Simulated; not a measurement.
Consider the formal exchange of groups at a C–C bond: `Cc1ncc[nH]1` + ethane → `CCc1ncc[nH]1` + CH₄.

Calculated with an electronic-structure code (gas phase, PBE0-D4/def2-TZVP geometries, no zero-point term in ΔE). CCSD(T)/CBS adds triple-zeta CCSD(T) − MP2 to the extrapolated MP2 energy (def2 sets, frozen cores). This one scheme is used for every species. Functionals use def2-TZVPP. HSE06 is defined as in plane-wave codes. One conformer a species, not always the lowest.

(1) Is it downhill or uphill in electronic energy at CCSD(T)/CBS, and by how much? (An estimate is asked.)

(2) What do these levels give: r2SCANh-D4, r2SCAN0-D4, HSE06-D4, CAM-B3LYP-D4, PBE-QIDH, r2SCAN, MP2/def2-SVP, CCSD/def2-SVP, MP2/def2-TZVPP, CCSD/def2-TZVPP, MP2/def2-QZVPP, HF/CBS(def2)? (Estimate.)

Largest T1 diagnostic among the species: 0.012.

Answers

(1) The calculation gave: Downhill: ΔE = -0.09 eV.

(2) Computed: r2SCANh-D4 -0.07, r2SCAN0-D4 -0.07, HSE06-D4 -0.07, CAM-B3LYP-D4 -0.07, PBE-QIDH -0.07, r2SCAN -0.06, MP2/def2-SVP -0.11, CCSD/def2-SVP -0.07, MP2/def2-TZVPP -0.11, CCSD/def2-TZVPP -0.07, MP2/def2-QZVPP -0.11, HF/CBS(def2) -0.02 eV.

The D4 term adds −0.05 eV with B3LYP and −0.03 eV with PBE0; it sums over pairs of atoms, weighted by their polarisabilities, and B3LYP, whose exchange is more repulsive, gets the larger term. Leaving LDA and LC-ωPBE aside and taking each functional with its dispersion term where it has one, the values, not all of them listed here, spread over 0.03 eV, from BLYP-D4 to B2PLYP. In def2-TZVPP, CCSD(T) changes the Hartree–Fock value by −0.07 eV (the triples alone add −0.02 eV) and MP2 changes it by −0.09 eV.

B3LYP here is the variant with VWN-RPA as its local correlation; programs differ in this.

Wall-clock times of runs on species here (5 to 15 atoms): BLYP-D4/def2-TZVPP single point (4 runs), 0.25 to 13 s each on 2 to 4 threads, plus one NVIDIA H100 GPU for one of the runs; CCSD(T)/def2-QZVPP single point (2 runs), 4.8 s to 4.8 min each on 2 threads. They ran on AMD EPYC 7R13 or Arm Neoverse V1 (where recorded). Some hosts and some GPUs were shared, so the times are rough. The program was a development build.
